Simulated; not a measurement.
Results of a calculation; reference values are marked as such.
The seaborgium ion Sg2+, 104 electrons, occupied as [Hg] 5f14 6p5 6d4 7s1 (not the ground configuration). Level of theory: Dirac Kohn-Sham, LDA (Slater exchange, Perdew-Wang correlation), spin-unpolarised, spherical densities, finite nucleus; open shells fill j = l - 1/2 first; Fermi nuclear charge, rms radius 5.97 fm (estimated from 0.836 A^(1/3) + 0.57 fm) (a radial shooting solver on a logarithmic mesh with Libxc functionals). Some entries of the table are withheld. Estimate them.

orbital,occ.,eigenvalue (hartree),r(max) (bohr),<1/r> (bohr^-1)
1s1/2,2,-6064.363,0.006087,162.4
2s1/2,2,-1200.599,0.03847,42.68
2p1/2,2,-1166.743,0.02597,42.96
2p3/2,4,-874.1350,0.03694,26.91
3s1/2,2,-316.8596,0.1099,15.17
3p1/2,2,-300.5979,0.1005,15.16
3p3/2,4,-230.7569,0.1219,10.88
3d3/2,4,-205.1268,0.09253,10.78
3d5/2,6,-192.3834,0.09793,10.07
4s1/2,2,-87.86591,0.2433,6.493
4p1/2,2,-80.07991,0.2377,6.404
4p3/2,4,-60.62476,0.2776,4.939
4d3/2,4,(1),0.2637,4.773
4d5/2,6,(2),0.2743,4.519
4f5/2,6,-28.94127,0.2260,4.297
4f7/2,8,-27.98913,0.2306,4.203
5s1/2,2,-21.85933,0.4887,2.984
5p1/2,2,-18.49710,0.4954,2.878
5p3/2,4,-13.16134,0.5726,2.307
5d3/2,4,-8.24686,(3),2.094
5d5/2,6,-7.47182,(4),1.989
6s1/2,2,-4.02869,0.9999,1.271
6p1/2,2,-2.93236,1.065,1.154
6p3/2,3,-1.98986,1.272,0.9112
5f5/2,6,-1.87702,0.6977,1.546
5f7/2,8,-1.73987,0.7124,1.502
7s1/2,1,-0.82056,2.371,0.4819
6d3/2,4,-0.81236,1.618,0.6497
6d5/2,0,-0.74544,1.713,0.6087
7p1/2,0,-0.58911,2.747,0.4083
7p3/2,0,-0.47106,3.295,0.3422
7d3/2,0,-0.24398,(5),0.2376
7d5/2,0,-0.23390,(6),0.2292
6f5/2,0,-0.17340,4.650,0.2147
6f7/2,0,-0.17240,4.697,0.2126

Answer. 
(1) 4d3/2 eigenvalue (hartree): -48.38652
(2) 4d5/2 eigenvalue (hartree): -45.06943
(3) 5d3/2 r(max) (bohr): 0.5983
(4) 5d5/2 r(max) (bohr): 0.6215
(5) 7d3/2 r(max) (bohr): 4.853
(6) 7d5/2 r(max) (bohr): 5.070

Cost: the calculation behind this took 0.25 s of wall time on one thread (processor not recorded).
